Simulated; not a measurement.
`CC(=O)C(=N)Br` + `O[SiH2][S][GeH3]` → `CO[SiH2][S][GeH3]` + `N=C(Br)C=O`  (substitution at a C–C bond)

Gas-phase electronic energies from the program, PBE0-D4/def2-TZVP geometries. CCSD(T)/CBS is the MP2 limit (def2-TZVPP, def2-QZVPP) plus CCSD(T) − MP2 in def2-TZVPP, frozen cores. Functionals use def2-TZVPP. B3LYP here is the variant with VWN-RPA as its local correlation; programs differ in this. For Br, Ge outer-core shells are correlated without core-valence functions, which leaves a few kJ/mol of doubt a bond. Scalar relativity is left out up to krypton. One conformer a species, not always the lowest.

`CC(=O)C(=N)Br`:

```xyz
10

C    -0.655    1.270   -0.063
C     0.321    0.370    0.629
O     0.946    0.677    1.604
C     0.485   -1.011    0.004
N    -0.165   -1.333   -1.013
Br    1.737   -2.138    0.910
H    -0.692    2.222    0.462
H    -1.642    0.804   -0.088
H    -0.358    1.415   -1.104
H     0.024   -2.277   -1.342
```

`O[SiH2][S][GeH3]`:

```xyz
10

O    -0.973    0.855   -2.048
Si   -0.438    1.314   -0.566
S     1.467    0.498   -0.068
Ge    0.759   -1.270    1.085
H    -0.961   -0.080   -2.259
H    -1.394    0.900    0.497
H    -0.310    2.784   -0.635
H     1.988   -2.167    1.277
H     0.186   -0.824    2.437
H    -0.323   -2.011    0.280
```

`CO[SiH2][S][GeH3]`:

```xyz
13

C    -1.799    1.159    0.379
O    -0.893    0.444   -0.431
Si    0.640    0.952   -0.731
S     1.746   -0.687   -1.476
Ge    1.212   -2.109    0.160
H    -2.208    2.023   -0.155
H    -1.325    1.510    1.303
H    -2.621    0.492    0.642
H     0.692    2.012   -1.771
H     1.205    1.474    0.544
H    -0.121   -2.797   -0.157
H     1.121   -1.336    1.484
H     2.351   -3.136    0.208
```

`N=C(Br)C=O`:

```xyz
7

N    -1.305    0.527   -0.154
C    -0.201    0.138    0.285
Br    0.388    0.218    2.096
C     0.787   -0.460   -0.684
O     1.868   -0.865   -0.385
H    -1.921    0.919    0.555
H     0.385   -0.477   -1.714
```

```tsv
level	ΔE (kJ/mol)
PBE-D4	86.6
PBE0-D4	88.2
B2PLYP	83.7
r2SCAN	90.3
PBE0	88.6
B3LYP	80.8
MP2/def2-TZVPP	90.9
MP2/def2-QZVPP	93.0
```

Task: What does CCSD(T)/CBS give? (Estimate.)

Result: Computed: +88.5 kJ/mol. The listed levels differ from it by -1.9, -0.3, -4.8, 1.8, 0.1, -7.7, 2.4, 4.5 kJ/mol.

Largest T1 diagnostic among the species: 0.013.

In def2-TZVPP, CCSD(T) changes the Hartree–Fock value by +9.5 kJ/mol (the triples alone add +1.4 kJ/mol) and MP2 changes it by +15.7 kJ/mol.

CCSD(T)/CBS has its own doubt, a few kJ/mol and more with outer-core shells, so smaller differences from it don't rank the levels.

Wall times of runs on species here (7 to 13 atoms): PBE0-D4/def2-TZVPP single point (4 runs), 1.2 to 6 s each on 2 to 4 threads, plus one NVIDIA H100 GPU for one of the runs; MP2/def2-QZVPP single point (4 runs), 7 to 45 s each on 2 to 4 threads, plus one NVIDIA H100 GPU for one of the runs; PBE0-D4/def2-TZVP relaxation (4 runs), 20 to 52 s each on 2 to 4 threads, plus one NVIDIA H100 GPU for one of the runs; PBE0-D4/def2-TZVP vibrational analysis (2 runs), 78 s to 3.8 min each on 4 threads. They ran on various AMD EPYC and Arm Neoverse processors. The hosts and some GPUs were shared, so the times are rough. The program was a development build.
